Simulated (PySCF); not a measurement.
The PySCF input:
```python
from pyscf import gto, scf, solvent

mol = gto.Mole()
mol.atom = '''
    Te   -0.00000000   -0.00000000   -1.30099916
    Te    0.00000000    0.00000000    1.30099916
'''
mol.basis = 'def2-svpd'
mol.ecp = {'Te': 'def2-svpd'}
mol.spin = 2
mol.verbose = 4
mol.build()

mf = scf.UHF(mol)
mf = mf.PCM()
mf.with_solvent.method = 'IEF-PCM'
mf.with_solvent.eps = 32.613
mf.kernel()
```

Q: What is the computed nuclear repulsion energy (HF/def2-SVPD, IEF-PCM(methanol) run with PySCF)?

A: 117.1431 Eh

Q: Give the total energy at the level HF/def2-SVPD, IEF-PCM(methanol).

A: -14531.5802 eV

Q: Estimate the HOMO energy that HF/def2-SVPD, IEF-PCM(methanol) returns for this input.

A: -8.48 eV

These values belong to the state on which the SCF converged, which isn't shown to be the lowest.
